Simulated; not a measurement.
Problem. Np22+, configuration [Xe] 4f14 5d3. All-electron calculation, non-relativistic Kohn-Sham, LB94 model potential, spin-polarised, spherical densities, point nucleus; open shells are filled with parallel spins first (spin-orbit coupling, left out, can overturn this in heavy ions); relativity is left out, which matters for an element this heavy. Program: a radial shooting solver on a logarithmic mesh with Libxc functionals. Some entries of the table are withheld. Estimate them.

orbital  occ.  eigenvalue (eV)  <r^2> (bohr^2)  <r> (bohr)
1s down     1        -103493.9       0.0003526     0.01625
1s up       1        -103493.9       0.0003526     0.01625
2s up       1        -18433.66        0.005405     0.06795
2s down     1        -18433.19        0.005405     0.06794
2p up       3        -17866.68        0.003965     0.05727
2p down     3        -17866.43        0.003965     0.05727
3s up       1        -5049.151         0.03245      0.1689
3s down     1        -5048.993         0.03245      0.1689
3p up       3        -4769.281         0.02957      0.1600
3p down     3        -4769.017         0.02957      0.1600
3d up       5        -4245.188         0.02233      0.1386
3d down     5        -4244.617         0.02233      0.1386
4s up       1        -1652.629          0.1447      0.3590
4s down     1        -1652.315          0.1449      0.3592
4p up       3        -1522.343          0.1448      0.3579
4p down     3        -1522.013          0.1450      0.3581
4d up       5        -1279.215          0.1425      0.3527
4d down     5        -1278.869          0.1427      0.3529
4f up       7        -942.5246             (1)      0.3361
4f down     7        -942.2678             (2)      0.3363
5s up       1        -715.7287          0.5488      0.7025
5s down     1        -714.6577          0.5461      0.7007
5p up       3        -661.7709          0.5804      0.7214
5p down     3        -660.5337          0.5776      0.7195
5d up       3        -564.9112          0.6530      0.7629
5d down     0        -563.4089          0.6496      0.7607

Solution. 
(1) 4f up <r^2> (bohr^2): 0.1311
(2) 4f down <r^2> (bohr^2): 0.1313

The calculation behind this took 0.44 s (wall time) on one thread (processor not recorded).
